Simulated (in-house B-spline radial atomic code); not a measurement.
Successive ionisation energies of dubnium; each step leads to the configuration of the next row (after the last: [Kr] 4d10 4f13). Dirac energy differences include first-order Breit, QED and recoil terms. NIST's values go from ground level to ground level; the uncertainty of those that are theory runs from under 0.1 % in few-electron ions to several per cent in heavy many-electron ones. Computed with a B-spline radial code for spherical atoms: Dirac-Hartree-Fock, average of the configuration, finite nuclei.

For ions that NIST doesn't list, the configuration is carried over from the isoelectronic series.

```tsv
ion	configuration	ionisation energy (eV)	tabulated value (eV)	tabulated kind	computed minus tabulated (eV)	highest orbital	largest mean radius (bohr)
Db27+	[Xe] 4f14 5d10	847.0	838	tabulated theory	9.0	5d5/2	0.62283
Db28+	[Xe] 4f14 5d9	883.6	872	tabulated theory	11.6	5d5/2	0.61787
Db29+	[Xe] 4f14 5d8	920.6	908	tabulated theory	12.6	5d5/2	0.61339
Db30+	[Xe] 4f14 5d7	?	?	tabulated theory	?	?	?
Db31+	[Xe] 4f14 5d6	995.7	985	tabulated theory	10.7	5d5/2	0.6047
Db32+	[Xe] 4f14 5d5	1033.8	1022	tabulated theory	11.8	5d5/2	0.60049
Db33+	[Xe] 4f14 5d4	1072.3	1089	tabulated theory	-16.7	5d5/2	0.59635
Db34+	[Xe] 4f14 5d3	1111.2	1126	tabulated theory	-14.8	5d5/2	0.59229
Db35+	[Xe] 4f14 5d2	1150.5	1168	tabulated theory	-17.5	5d5/2	0.58831
Db36+	[Xe] 4f14 5d1	1190.1	1207	tabulated theory	-16.9	5d5/2	0.5844
Db37+	[Xe] 4f14	1447.6	-	-	-	5p3/2	0.55121
Db38+	[Kr] 4d10 4f14 5s2 5p5	1490.3	-	-	-	5p3/2	0.54786
Db39+	[Kr] 4d10 4f14 5s2 5p4	1533.4	-	-	-	5p3/2	0.54495
Db40+	[Kr] 4d10 4f14 5s2 5p3	1576.7	-	-	-	5p3/2	0.54209
Db41+	[Kr] 4d10 4f14 5s2 5p2	1620.4	-	-	-	5p3/2	0.53927
Db42+	[Kr] 4d10 4f14 5s2 5p1	?	-	-	-	?	?
Db43+	[Kr] 4d10 4f14 5s2	?	-	-	-	?	?
Db44+	[Kr] 4d10 4f14 5s1	1967.4	-	-	-	5s1/2	0.47355
Db45+	[Kr] 4d10 4f14	2361.6	-	-	-	4f7/2	0.28761
```

Fill in the row of Db30+.

ionisation energy (eV): 957.9; tabulated value (eV): 948; computed minus tabulated (eV): 9.9; highest orbital: 5d5/2; largest mean radius (bohr): 0.609.

Fill in the row of Db42+.

ionisation energy (eV): 1664.4; highest orbital: 5p3/2; largest mean radius (bohr): 0.53649.

Fill in the row of Db43+.

ionisation energy (eV): 1917.2; highest orbital: 5s1/2; largest mean radius (bohr): 0.47589.

Where a p, d or f electron is removed, the computed value is a mean over both j, so it misses the tabulated one by a part of the spin-orbit splitting; averaging over terms and missing correlation add to the gap, relatively most at low charge.

Time and hardware: 20 timed runs behind this needed 0.85 to 1.9 s of wall time each (median 1.2 s), on one thread (processor not recorded).
